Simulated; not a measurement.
**One elementary step**

Start structure (CH₉FGe₂Si, closed shell), relaxed at PBE0-D4/def2-TZVP:

| atom | x (Å) | y (Å) | z (Å) |
| --- | --- | --- | --- |
| Ge1 | 0.4526 | 1.2133 | 0.8220 |
| Ge2 | -0.8800 | 0.5868 | -1.1091 |
| F3 | -2.1491 | 1.7877 | -1.2695 |
| H4 | -0.0886 | 0.6700 | -2.4312 |
| C5 | -1.7891 | -1.1200 | -0.9153 |
| H6 | -0.4667 | 1.2741 | 2.0549 |
| H7 | 1.0661 | 2.6059 | 0.6011 |
| Si8 | 2.1645 | -0.4023 | 1.1716 |
| H9 | -2.4281 | -1.2983 | -1.7810 |
| H10 | -1.0581 | -1.9276 | -0.8415 |
| H11 | -2.4023 | -1.1161 | -0.0139 |
| H12 | 3.0521 | -0.4593 | -0.0200 |
| H13 | 1.5452 | -1.7413 | 1.3633 |
| H14 | 2.9812 | -0.0732 | 2.3688 |

The step: CH₉FGe₂Si ([CH3][GeH]([F])[GeH2][SiH3]) → GeSiH₅F ([F][GeH2][SiH3]) + CH₄Ge ([CH3][GeH]); bonds formed: Ge1–F3; bonds broken: Ge1–Ge2, Ge2–F3. Basis: def2-TZVPP and def2-QZVPP; cores frozen in the correlated methods. Filled d shells of the heavier atoms are correlated. The def2 sets are not built for correlating such inner shells, so the correlated values are less sure here. Extrapolation: Hartree–Fock as exp(−7.88 √X), correlation as X^−2.97. Energies below are by CCSD(T) at an estimated basis limit (MP2 extrapolated from triple and quadruple zeta, plus CCSD(T) − MP2 in triple zeta).

Question: What are the electronic barrier and the energy of the step, from the start structure to the end structure? (An estimate is asked for; the value comes from the calculation.)

Answer: Computed: Barrier 44.92 kcal/mol; step energy 40.28 kcal/mol (uphill); reverse barrier, their difference, 4.64 kcal/mol. Barrier and step energy count from the start structure, the reverse barrier from the end structure.

The saddle point: One imaginary mode of 169i cm⁻¹.
```json
{"pair": "Ge1–F3", "start (Å)": "3.39", "saddle (Å)": "1.97", "end (Å)": "1.82"}
{"pair": "Ge1–Ge2", "start (Å)": "2.43", "saddle (Å)": "2.71", "end (Å)": "3.17"}
{"pair": "Ge2–F3", "start (Å)": "1.75", "saddle (Å)": "2.01", "end (Å)": "2.20"}
```

Zero-point energy (harmonic, PBE0-D4): ZPE is 54.95 kcal/mol at the start and 54.16 kcal/mol at the saddle, so the barrier goes from 44.92 to 44.12 kcal/mol.

T1 diagnostic: at most 0.014.

Losses and insertions of silylenes and their heavier kin drive the gas-phase chemistry of silicon and germanium vapour deposition.

Labels in which every atom is bracketed show which atoms are joined, not bond orders.

For scale, one of the runs: CCSD(T)/def2-TZVPP, 326 basis functions (an equivalent command: `dft run in.yaml --threads 2 --backend cuda`). Time: 23 s of wall clock on 2 CPU threads and a share of one NVIDIA H100; the host was shared. Peak host memory: 1.4 GiB.
